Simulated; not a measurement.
Ts, 117 electrons, occupied as [Rn] 5f14 6d10 7s2 7p5 (a chosen configuration; the ground configuration is not known).

Calculated with a radial shooting solver on a logarithmic mesh with Libxc functionals: scalar-relativistic Kohn-Sham, LDA (Slater exchange, Perdew-Zunger correlation), spin-polarised, spherical densities, finite nucleus; open shells are filled with parallel spins first (spin-orbit coupling, left out, can overturn this in heavy ions); Fermi nuclear charge, rms radius 6.13 fm (estimated from 0.836 A^(1/3) + 0.57 fm).

Energy parts (eV):
| part | energy |
|---|---|
| total | -1438486.70 |
| kinetic | 1986955.77 |
| electron-nucleus | -3908332.72 |
| Hartree | 502445.47 |
| exchange-correlation | -19555.22 |

Orbitals (lengths in bohr, moments of r in powers of bohr; <r^-3> diverges for s and p1/2):
| orbital | occ. | eigenvalue (eV) | <r^4> | <r^-3> |
|---|---|---|---|---|
| 1s up | 1 | -217117.1 | 4.642e-08 | - |
| 1s down | 1 | -217117.1 | 4.642e-08 | - |
| 2s up | 1 | -45239.79 | 5.459e-06 | - |
| 2s down | 1 | -45239.78 | 5.459e-06 | - |
| 2p up | 3 | -32816.07 | 7.370e-06 | 144400 |
| 2p down | 3 | -32816.07 | 7.370e-06 | 144400 |
| 3s up | 1 | -12268.58 | 0.0001971 | - |
| 3s down | 1 | -12268.57 | 0.0001971 | - |
| 3p up | 3 | -8975.986 | 0.0003178 | 38760 |
| 3p down | 3 | -8975.979 | 0.0003178 | 38760 |
| 3d up | 5 | -7162.135 | 0.0002613 | 3163 |
| 3d down | 5 | -7162.129 | 0.0002613 | 3163 |
| 4s up | 1 | -3594.982 | 0.003655 | - |
| 4s down | 1 | -3594.973 | 0.003655 | - |
| 4p up | 3 | -2531.841 | 0.006347 | 11480 |
| 4p down | 3 | -2531.832 | 0.006347 | 11480 |
| 4d up | 5 | -1843.800 | 0.007755 | 888.4 |
| 4d down | 5 | -1843.791 | 0.007755 | 888.4 |
| 4f up | 7 | -1229.150 | 0.006841 | 208.5 |
| 4f down | 7 | -1229.141 | 0.006841 | 208.5 |
| 5s up | 1 | -985.0902 | 0.05079 | - |
| 5s down | 1 | -985.0750 | 0.05079 | - |
| 5p up | 3 | -625.8004 | 0.09763 | 3411 |
| 5p down | 3 | -625.7846 | 0.09763 | 3411 |
| 5d up | 5 | -370.3964 | 0.1623 | 236.9 |
| 5d down | 5 | -370.3773 | 0.1623 | 236.9 |
| 5f up | 7 | -140.2579 | 0.3249 | 43.18 |
| 5f down | 7 | -140.2334 | 0.3248 | 43.18 |
| 6s up | 1 | -206.5599 | 0.7773 | - |
| 6s down | 1 | -206.5223 | 0.7772 | - |
| 6p up | 3 | -103.3595 | 1.940 | 775.7 |
| 6p down | 3 | -103.3148 | 1.937 | 776.0 |
| 6d up | 5 | -31.3971 | 6.675 | 37.47 |
| 6d down | 5 | -31.2790 | 6.602 | 37.63 |
| 7s up | 1 | -24.9578 | 22.50 | - |
| 7s down | 1 | -24.6560 | 22.30 | - |
| 7p up | 3 | -6.5568 | 137.1 | 79.71 |
| 7p down | 2 | -6.1550 | 143.3 | 79.24 |

The highest occupied level is 7p down at -6.155 eV. The density falls to 0.001 e/bohr^3 at r = 4.85 bohr. The spin density at the nucleus is -46.17 e/bohr^3 (1s -2.22, 2s 0.90, 3s 0.48, 4s 0.03, 5s 0.06, 6s -0.96, 7s -44.46). Summed over all electrons, <r^2> = 97.24 bohr^2, which gives a Langevin (diamagnetic) susceptibility term of -77 x 10^-6 cm^3/mol. The electron density at the nucleus is 6.484e+07 e/bohr^3 (large components only).

Run time: the run behind this took 0.33 s on one thread (processor not recorded).
